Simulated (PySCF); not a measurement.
# Spectroscopy problems

Rapidly exchanging positions averaged, one conformer, relativity neglected, in vacuum. Structure optimised with GFN2-xTB; PBE0/pcSseg-1 with gauge-including orbitals; PySCF 2.14.

Chemical shifts δ = σref − σ; 1H and 13C against TMS, all at this level. Splittings of carbon signals by F and P are missing where no couplings were computed. Where no couplings were computed, multiplicities follow the n + 1 count of equivalent neighbours, and m marks all less simple cases (inequivalent or close neighbours, rings, F or P nearby). Shifts are as computed. Against solution values, carbons near 30 ppm lie about +3 ppm off and those near 130 ppm about +5 ppm. Of 1211 compounds with measured shifts, 218 miss one by over three times the rms of a fit or turn the order of signals round; such compounds aren't used in these exercises.

(1) C₈H₁₁P. 1H NMR (300 MHz, computed): δ 7.90 (m, 1H), 7.54 (m, 1H), 7.48 (m, 1H), 7.38 (m, 1H), 4.08 (m, 1H), 2.73 (s, 3H), 1.25 (m, 3H). 13C{1H} NMR (computed): δ 146.1 (C), 145.8 (C), 140.7 (CH), 134.7 (CH), 134.5 (CH), 131.6 (CH), 22.7 (CH3), 11.9 (CH3). Give a structure.

(2) C₅H₈O₂Si. 1H NMR (400 MHz, computed): δ 4.79 (s, 3H), 3.25 (s, 2H), 2.02 (s, 3H). 13C{1H} NMR (computed): δ 174.7, 86.7, 78.4, 30.4, 4.8. Identify the compound.

Answers

(1) `CPc1ccccc1C`. 8 carbon signals for 8 carbons: no two carbons are equivalent. Carbon types of the structure: 2 × C, 4 × CH, 2 × CH3, leaving 1 H on heteroatoms. δC 146.1, 145.8: substituted aromatic carbon. δC 140.7, 134.7, 134.5, 131.6: aromatic CH. δC 22.7: methyl carbon on an aromatic ring; saturated and bonded to C and H only. δH 7.90, 7.54, 7.48, 7.38: hydrogen on an aromatic CH; ring-current deshielding.

The shifts were computed for this structure.

(2) `O(C(CC#CC)=O)[SiH3]`. The formula gives 3 degrees of unsaturation (no ring in the answer). 5 carbon signals for 5 carbons: no two carbons are equivalent. Carbon types of the structure: 3 × C, 1 × CH2, 1 × CH3, leaving 3 H on heteroatoms. δC 174.7: carbonyl carbon. δC 86.7, 78.4: alkyne carbon; sp carbons lie upfield of alkene carbons because the cylindrical π system leaves one tensor component strongly shielded. δC 30.4: sp3 CH2 α to a carbonyl; α to the electron-withdrawing carbonyl group. δC 4.8: propargylic methyl carbon; aliphatic region, no heteroatom directly attached.

The data come from this structure; uniqueness wasn't tested.

Of two timed runs behind this (PBE0/pcSseg-1 NMR shielding; inputs of 16 to 20 atoms), the shorter took 41 s of wall time and the longer 75 s, on one thread of Arm Neoverse V1 or Intel Xeon at 2.5 GHz. The hosts were shared with other jobs.
